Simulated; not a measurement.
`OB([SiH3])CF` → `[CH]F` + `OB[SiH3]`  (formal loss of a carbene)

Isolated molecules relaxed with PBE0-D4/def2-TZVP; ΔE leaves out vibrations. CCSD(T)/CBS is the MP2 limit (def2-TZVPP, def2-QZVPP) plus CCSD(T) − MP2 in def2-TZVPP, frozen cores. This one scheme is used for every species. One conformer a species, not always the lowest.

| species | SCS-MP2/def2-TZVPP energy (Eh) |
| --- | --- |
| `OB([SiH3])CF` | -530.30648 |
| `[CH]F` | -138.20050 |
| `OB[SiH3]` | -391.95261 |

Problem. Work out ΔE.

Solution. ΔE = (-138.20050) + (-391.95261) − (-530.30648) = 0.15337 Eh = +96.2 kcal/mol. CCSD(T)/CBS gives +96.2 kcal/mol.

Largest T1 diagnostic among the species: 0.018.

In def2-TZVPP, CCSD(T) changes the Hartree–Fock value by +9.6 kcal/mol (the triples alone add +0.6 kcal/mol) and MP2 changes it by +16.0 kcal/mol. From PBE to PBE0 (25 % exact exchange), in def2-TZVPP and without D4, ΔE moves by +2.1 kcal/mol. The D4 term adds +2.7 kcal/mol with B3LYP and +1.5 kcal/mol with PBE0; it sums over pairs of atoms, weighted by their polarisabilities, and B3LYP, whose exchange is more repulsive, gets the larger term.

B3LYP here is the variant with VWN-RPA as its local correlation; programs differ in this.

Wall-clock times of runs on species here (3 to 11 atoms): PBE0-D4/def2-TZVPP single point (3 runs), 0.71 to 2.2 s each on 2 to 4 threads; PBE0-D4/def2-TZVP vibrational analysis (2 runs), 5.5 to 57 s each on 2 threads. They ran on Arm Neoverse V1 or Arm Neoverse V2 (where recorded). Some hosts were shared, so the times are rough. The program was a development build.
